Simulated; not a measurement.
Species: C4H5 (charge -1, singlet). It need not be the lowest isomer of its formula. Whether it binds its extra electron was not tested at this geometry. 
Coordinates optimised at B3LYP-D3(BJ)/def2-TZVP:
SMILES: [CH2-]C1=CC1
```xyz
9

C      1.5674     0.1923    -0.2424
C      0.2554     0.0805     0.0900
C     -0.9120     0.4379     0.7225
C     -0.9717    -0.6559    -0.3329
H      2.0462    -0.5330    -0.8922
H      2.1970     0.9755     0.1731
H     -1.4221     1.3961     0.6929
H     -1.1654    -1.6904    -0.0245
H     -1.2909    -0.4766    -1.3724
```
Charge -1, spin multiplicity 1.

Total electronic energies in hartree. Correlated levels leave the core frozen unless marked. Spin-orbit coupling is left out. Non-relativistic. Basis-set limits of correlation are two-point, X^-3; Hartree-Fock from the larger set. [CCSD(T)-MP2]/basis is that difference in the basis named.

| level | program | energy (Eh) |
|---|---|---|
| HF/6-31G* | unnamed code | -154.21381 |
| HF/cc-pVDZ | unnamed code | -154.23614 |
| HF/aug-cc-pVQZ | unnamed code | -154.29940 |
| RI-HF/aug-cc-pVQZ | unnamed code | -154.29934 |
| SVWN5/def2-TZVPD | unnamed code | -153.93644 |
| BLYP-D3(BJ)/def2-TZVPD | unnamed code + dftd3 | -155.32154 |
| revPBE-D3(BJ)/def2-TZVPD | unnamed code + dftd3 | -155.35958 |
| B3LYP-D3(BJ)/def2-TZVPD | unnamed code + dftd3 | -155.39996 |
| BHLYP-D4/def2-TZVPD | unnamed code + dftd4 | -155.27955 |
| BHLYP/def2-TZVPD | unnamed code | -155.27241 |
| HSE06-D3(BJ)/def2-TZVPD | unnamed code + dftd3 | -155.18302 |
| RPA@PBE/cc-pVQZ | unnamed code | -155.43190 |
| MP2/cc-pwCVTZ | unnamed code | -154.96856 |
| RI-MP2/cc-pVTZ | unnamed code | -154.95818 |
| RI-MP2/CBS(aug-cc-pVTZ,aug-cc-pVQZ) | unnamed code | -155.0499 |
| SCS-MP2/aug-cc-pVTZ | unnamed code | -154.97299 |
| SCS-MP2/cc-pwCVTZ | unnamed code | -154.96223 |
| CCSD/cc-pVTZ | unnamed code | -154.98194 |
| CCSD(T)/STO-3G | unnamed code | -152.47397 |
| CCSD(T)/6-31G* | unnamed code | -154.79010 |
| CCSD(T)/aug-cc-pVDZ | unnamed code | -154.89355 |
| RI-MP2/CBS(aug-cc-pVTZ,aug-cc-pVQZ)+[CCSD(T)-MP2]/aug-cc-pVDZ | unnamed code | -155.1090 |
| RI-MP2/CBS(aug-cc-pVTZ,aug-cc-pVQZ)+[CCSD(T)-MP2]/aug-cc-pVTZ | unnamed code | -155.1073 |

Totals of different functionals don't rank their quality; only differences between species are comparable.
